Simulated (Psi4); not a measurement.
H8Ga2N2, singlet, at a GFN2-xTB geometry (such geometries of metal compounds can be far from the true shape).

Input for Psi4:
```
memory 2 GB

molecule mol {
0 1
  Ga    1.433257   -0.049141   -0.012427
  Ga   -1.433306    0.049058    0.004694
  N     0.048927    1.428563   -0.001842
  H     0.065426    2.051404   -0.811816
  H     0.074824    2.042069    0.815184
  H     2.195824   -0.060525    1.328230
  H     2.146227   -0.088494   -1.379180
  N    -0.048752   -1.428266    0.029461
  H    -0.075434   -2.068357   -0.766675
  H    -0.064204   -2.024080    0.859737
  H    -2.178815    0.089336    1.354358
  H    -2.163554    0.059145   -1.353439
}

set basis 6-31g*
set reference rks

energy('revpbe')
print_variables()
```

Question: What does this run give for the number of basis functions, nuclear repulsion energy, total energy, dipole moment?

Answer: 
| Quantity | Value |
|---|---|
| number of basis functions | 116 |
| nuclear repulsion energy | 555.9927 Eh |
| total energy | -3963.2168 Eh |
| dipole moment | 0.06 D |
